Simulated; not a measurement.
Results of a calculation; reference values are marked as such.
Task: Species: No5+. Configuration: [Rn] 5f11 (the NIST ground configuration). Code: a radial shooting solver on a logarithmic mesh with Libxc functionals. Model: Dirac Kohn-Sham, PBE, spin-unpolarised, spherical densities, finite nucleus; open shells are shared between the two j in proportion to 2j + 1; Fermi nuclear charge, rms radius 5.9 fm (estimated from 0.836 A^(1/3) + 0.57 fm).

Spin-orbit splittings of the eigenvalues, e(l+1/2) - e(l-1/2), with zeta = 2 splitting/(2l+1) and mean radii in bohr:

| shell | occ. | splitting (eV) | zeta (eV) | <r> j=l-1/2 | <r> j=l+1/2 |
|---|---|---|---|---|---|
| 2p | 6 | 6486 | 4324 | 0.03804 | 0.04974 |
| 3p | 6 | 1534 | 1023 | 0.1169 | 0.1377 |
| 3d | 10 | 290.0 | 116.0 | 0.1180 | 0.1240 |
| 4p | 6 | 420.2 | 280.2 | 0.2665 | 0.3060 |
| 4d | 10 | 73.71 | 29.49 | 0.2991 | 0.3102 |
| 4f | 14 | 20.73 | 5.922 | 0.2920 | 0.2973 |
| 5p | 6 | 111.1 | 74.06 | 0.5604 | 0.6419 |
| 5d | 10 | ? | ? | 0.6960 | 0.7229 |
| 5f | 11 | 2.718 | 0.7765 | 0.9370 | 0.9597 |
| 6p | 6 | 20.14 | 13.43 | 1.269 | 1.483 |

Estimate the 5d splitting.

Result: 16.47 eV (zeta = 6.588 eV).

Run time: the run behind this took 0.23 s on one thread (processor not recorded).
